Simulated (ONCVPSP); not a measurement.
Po: one change to an ONCV potential, before and after

- Element: polonium
- Generator: ONCVPSP 4.0.1
- Type: optimised norm-conserving Vanderbilt (ONCV)
- Functional: LDA (Perdew-Wang 92)
- Relativity: fully relativistic
- Frozen core: [Kr] 4d10 4f14
- Valence charge: 24
- Reference configuration: 5s2 5p6 5d10 6s2 6p3 (charge +1)
- Partial waves: 5s+6s: rc 1.05 bohr, ncon 4, nbas 8, qcut 8.9 1/bohr, 2 projectors; 5p+6p: rc 1.25 bohr, ncon 4, nbas 7, qcut 8.5 1/bohr, 2 projectors; 5d: rc 1.70 bohr, ncon 4, nbas 8, qcut 7.5 1/bohr, 1 projector
- Local potential: polynomial inside 0.90 bohr (lpopt 5, dvloc0 1 Ha)
- Core correction: Teter function, fcfact 4.25, rcfact 1.35

Open shells are filled in proportion to 2j + 1.

Change: local potential polynomial inside 0.90 bohr (lpopt 5, dvloc0 9 Ha).

Cutoffs: the cutoffs (Ha) at which the residual kinetic energy of the hardest occupied pseudo-wave falls to 1 and 0.1 mHa per electron; they do not see the model core or the augmentation charge, which bear on the density cutoff. Errors are all-electron minus pseudo energies relative to the spin-unpolarised reference configuration.

**Question.** How do hardness, ghosts and transferability respond?

**Answer.** The potential gets neither clearly harder nor softer (58 Ha and 154 Ha → 58 Ha and 154 Ha); the errors of the 4 common tests hardly move; neither file shows a bound ghost.

```csv
quantity,base,changed
"cutoff, loose",58 Ha,58 Ha
"cutoff, tight",154 Ha,154 Ha
bound ghosts,none,none
GHOST(+) flags under 300 eV,s at 63.1 eV,s at 242.6 eV
"error for 5s2 5p6 5d10 6s2 6p4, meV [ΔE -9.61 eV]",-0.6,-0.6
"error for 5s2 5p6 5d10 6s2 6p2, meV [ΔE 17.49 eV]",+0.6,+0.6
"error for 5s2 5p6 5d10 6s2 6p1, meV [ΔE 43.60 eV]",+0.6,+0.5
"error for 5s2 5p5 5d10 6s2 6p4, meV [ΔE 106.09 eV]",-66,-70
s: phases at 1.07 bohr within 0.05 rad from the reference energy up to (Ha; the scan ends near 5),n/a,to the end of the scan
p3/2: phases at 1.27 bohr within 0.05 rad from the reference energy up to (Ha; the scan ends near 5),4.8,to the end of the scan
p1/2: phases at 1.27 bohr within 0.05 rad from the reference energy up to (Ha; the scan ends near 5),to the end of the scan,to the end of the scan
d5/2: phases at 1.72 bohr within 0.05 rad from the reference energy up to (Ha; the scan ends near 5),1.7,1.9
d3/2: phases at 1.72 bohr within 0.05 rad from the reference energy up to (Ha; the scan ends near 5),to the end of the scan,to the end of the scan
"rms error of d²Exc/dni dnj with the model core, mHa",4.19,4.20
```

The phases are scanned on a grid, which can step over a narrow ghost, so a range of agreement may be shorter than given.

Time and hardware: of two timed runs behind this, the shorter needed 17 s of wall time and the longer 19 s, on one thread (processor not recorded).
